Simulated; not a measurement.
Final energies of [Mo(O)2(OH)]+ ([O]=[Mo+](=[O])[OH]) in kcal/mol relative to the state "singlet", each level at its own relaxed geometry (unnamed code in def2-TZVP with def2 ECPs; open shells unrestricted; singlets unrestricted at PBE, unrestricted at r2SCAN, unrestricted at B3LYP (VWN5), unrestricted at PBE0). A few starts can't show that the lowest structure is among them.

The multiplicity alone is fixed; the levels may sit in different spatial states of the open shells.

The structure taken as zero, at PBE0/def2-TZVP with def2 ECPs:

```xyz
5

Mo     0.4861    -0.0046     0.6065
O      1.5401    -0.7904    -0.3823
O     -0.3010    -1.1966     1.4250
O     -0.7196     0.9231    -0.3677
H     -1.0057     1.0685    -1.2815
```
Charge +1, spin multiplicity 1.

```json
[
 {"state": "singlet", "ends at PBE0 as": "bonds of the start, pyramidal, angles summing to 324° (C1)", "PBE": "0.0", "r2SCAN": "0.0", "B3LYP (VWN5)": "0.0", "PBE0": "0.0"},
 {"state": "triplet", "ends at PBE0 as": "bonds of the start, pyramidal, angles summing to 340° (C1)", "PBE": "52.3", "r2SCAN": "47.1", "B3LYP (VWN5)": "44.0", "PBE0": "?"}
]
```

Q: Estimate the withheld PBE0 energies.

A: 
- triplet, PBE0: 45.0

Spin–orbit coupling is left out, which matters for heavy atoms.
